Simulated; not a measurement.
C2H3ClCuN⁺, that is Cu(NCMe)Cl with one electron fewer. Charge 1, multiplicity 2. Geometry B3LYP-D4/def2-SVP, that of the neutral singlet; atoms count from 1.

```xyz
8

Cu   -0.081   -0.561   -2.658
N    -0.025   -0.180   -0.846
C     0.009    0.059    0.286
C     0.052    0.360    1.707
H    -0.768   -0.158    2.227
H    -0.054    1.444    1.866
H     1.011    0.029    2.134
Cl   -0.146   -0.993   -4.716
```

(1) Estimate the Mulliken populations from the PBE0/def2-TZVP orbitals of the program.

(2) Where does the spin sit?

(3) And the Mayer bond orders between heavy atoms (over 0.3)?

Answers

(1) 
| atom | charge (e) | spin (α − β) | d electrons |
| --- | --- | --- | --- |
| Cu1 | 0.50 | 0.37 | 9.56 |
| N2 | 0.02 | -0.01 | – |
| C3 | 0.00 | 0.02 | – |
| C4 | -0.23 | 0.00 | – |
| H5 | 0.22 | 0.00 | – |
| H6 | 0.22 | 0.00 | – |
| H7 | 0.22 | 0.00 | – |
| Cl8 | 0.06 | 0.61 | – |
Mulliken values depend strongly on the basis.

(2) Summed by element: Cu 0.37, N -0.01, C 0.02, H 0.00, Cl 0.61, of 1 unpaired in all. Largest on single atoms: Cl8 0.61, Cu1 0.37, C3 0.02.

(3) Cu1–N2 0.77 (1.85 Å); Cu1–Cl8 1.22 (2.10 Å); N2–C3 2.67 (1.16 Å); C3–C4 1.02 (1.45 Å).
